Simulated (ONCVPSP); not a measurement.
thulium ONCV: all-electron and pseudo phase curves

```
Element                 : thulium (Tm)
Generator               : ONCVPSP 4.0.1
Type                    : optimised norm-conserving Vanderbilt (ONCV)
Functional              : PBEsol
Relativity              : scalar-relativistic
Frozen core             : [Kr] 4d10
Valence charge          : 23
Reference configuration : 4f13 5s2 5p6 5d0.5 6s1.5
Partial waves           : 5s+6s: rc 1.75 bohr, ncon 3, nbas 7, qcut 6.1 1/bohr, 2 projectors; 5p: rc 2.05 bohr, ncon 5, nbas 8, qcut 5.7 1/bohr, 2 projectors, debl 3.9 Ha; 5d: rc 3.45 bohr, ncon 4, nbas 9, qcut 3.6 1/bohr, 1 projector; 4f: rc 1.10 bohr, ncon 4, nbas 8, qcut 15.1 1/bohr, 2 projectors, debl 1.7 Ha
Local potential         : polynomial inside 1.00 bohr (lpopt 5, dvloc0 0 Ha)
Core correction         : none
```

The phase is arctan(r·R′/R) of the radial function R(r), unwrapped; energies in Ha, scanned from -3 to 5 Ha. A pole is an energy at which the radial function vanishes at the test radius. The pseudo phase is shifted by a multiple of π to meet the all-electron one at the reference energy, and phase errors are pseudo minus all-electron; the curves can meet again beyond the range given. Levels narrower than the energy grid can be missing from the lists of poles.

Question: For each channel, where are the poles, and over which energies does the pseudopotential scatter like the atom?

Answer:

```tsv
channel	radius (bohr)	reference energy (Ha)	poles, all-electron	poles, pseudo	unbroken range about the reference energy with phases within 0.05 rad	phase error 1 Ha above the reference energy (rad)
s	1.77	-0.14	-1.28	-2.44, -1.28	above -2.4	+0.000
p	2.08	-0.98	-0.49	-0.49	the whole range	-0.000
d	3.50	-0.03	0.18, 1.84, 4.62	0.19, 2.36	below 0.4	+0.338
f	1.12	-0.11	0.91	0.91	the whole range	+0.000
```

Note: ghosts flagged at negative energy: s at -66.4 eV; GHOST(+) flagged for p at 164.3 eV. A true bound ghost makes a file unfit for plane-wave use.

Phases in the f channel:

| E (Ha) | all-electron | pseudo |
| --- | --- | --- |
| -2.98 | 1.025 | 1.026 |
| -2.76 | 0.989 | 0.989 |
| -2.54 | 0.944 | 0.944 |
| -2.32 | 0.889 | 0.889 |
| -2.10 | 0.819 | 0.820 |
| -1.88 | 0.729 | 0.729 |
| -1.66 | 0.608 | 0.608 |
| -1.44 | 0.443 | 0.443 |
| -1.22 | 0.216 | 0.216 |
| -1.00 | -0.078 | -0.078 |
| -0.78 | -0.411 | -0.411 |
| -0.56 | -0.721 | -0.721 |
| -0.34 | -0.969 | -0.969 |
| -0.12 | -1.152 | -1.152 |
| 0.10 | -1.287 | -1.287 |
| 0.32 | -1.389 | -1.389 |
| 0.54 | -1.469 | -1.469 |
| 0.76 | -1.534 | -1.534 |
| 0.98 | -1.588 | -1.588 |
| 1.20 | -1.635 | -1.635 |
| 1.42 | -1.678 | -1.678 |
| 1.64 | -1.717 | -1.717 |
| 1.86 | -1.754 | -1.754 |
| 2.08 | -1.790 | -1.790 |
| 2.30 | -1.826 | -1.826 |
| 2.52 | -1.862 | -1.862 |
| 2.74 | -1.900 | -1.899 |
| 2.96 | -1.940 | -1.939 |
| 3.18 | -1.982 | -1.982 |
| 3.40 | -2.030 | -2.029 |
| 3.62 | -2.082 | -2.081 |
| 3.84 | -2.141 | -2.140 |
| 4.06 | -2.209 | -2.208 |
| 4.28 | -2.288 | -2.286 |
| 4.50 | -2.381 | -2.378 |
| 4.72 | -2.490 | -2.486 |
| 4.94 | -2.618 | -2.612 |

The ONCVPSP run behind this took 12 s on one thread (processor not recorded).
